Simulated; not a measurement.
Trial structure: [F5Si2]+ (intended: bonds 5 F–Si, 1 Si–Si), flat 2D drawing taken as the geometry.

```xyz
7

F     -1.8091     1.4623     0.0000
Si    -0.9649     0.0000     0.0000
F     -1.8091    -1.4623     0.0000
Si     0.7236     0.0000     0.0000
F      0.7236    -1.6885     0.0000
F      0.7236     1.6885     0.0000
F      2.4121     0.0000     0.0000
```
Charge +1, spin multiplicity 1.

Method: B3LYP (VWN5)/def2-TZVP, restricted.

After 19 energy evaluations the energy has fallen by 225.8 kcal/mol and the intended bonds are there. The end point (Cs): very flat minimum (lowest mode 5i cm⁻¹; its symmetry is not resolved).

Final geometry:
```xyz
7

F     -2.1041     1.2956    -0.4094
Si    -1.2812     0.0000    -0.2423
F     -2.1042    -1.2956    -0.4080
Si     1.1010     0.0000     0.2147
F      1.3238    -1.3057     1.0221
F      1.3237     1.3054     1.0227
F      1.7407     0.0003    -1.1998
```

The run left the plane of its flat start without a push: numerical noise or an electronic solution of lower symmetry broke it. Bonds are judged by distance (1.2 times the sum of covalent radii, 1.32 for bridging hydrogen, 1.5 where pieces are held stiffly; atoms across a flat four-ring of two O, N, S or halogen bridges, and doubly bridged s-block atoms, are not joined).
